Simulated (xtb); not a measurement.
H6OSi2, quintet, geometry from GFN2-xTB of the parent state (a higher spin typed on purpose: for a closed-shell molecule this is an excited state).

The xtb input:
```
$ xtb mol.xyz --gfn 1 --chrg 0 --uhf 4 --json

# file mol.xyz
9

Si     1.58554558    -0.29465325     0.09305373
O     -0.00374610    -0.02898376    -0.03187953
Si    -1.58414102     0.30551525    -0.08108531
H      1.99636140    -0.92391127    -1.16028168
H      2.22242187     1.00620543     0.29041493
H      1.77723671    -1.17669751     1.24269936
H     -2.21375802    -0.47470673     0.98249776
H     -2.04757203    -0.09473461    -1.40797725
H     -1.72438507     1.74364671     0.14012516
```

Problem. What does this run give for the total energy, dipole moment, partial charges in atom order?

Solution. 
```json
{
  "total_energy": "-11.2626 Eh",
  "dipole_moment": "0.02 D",
  "partial_charges_in_atom_order": "Si1 0.07, O2 -0.34, Si3 0.07, H4 0.03, H5 0.03, H6 0.03, H7 0.03, H8 0.03, H9 0.03"
}
```
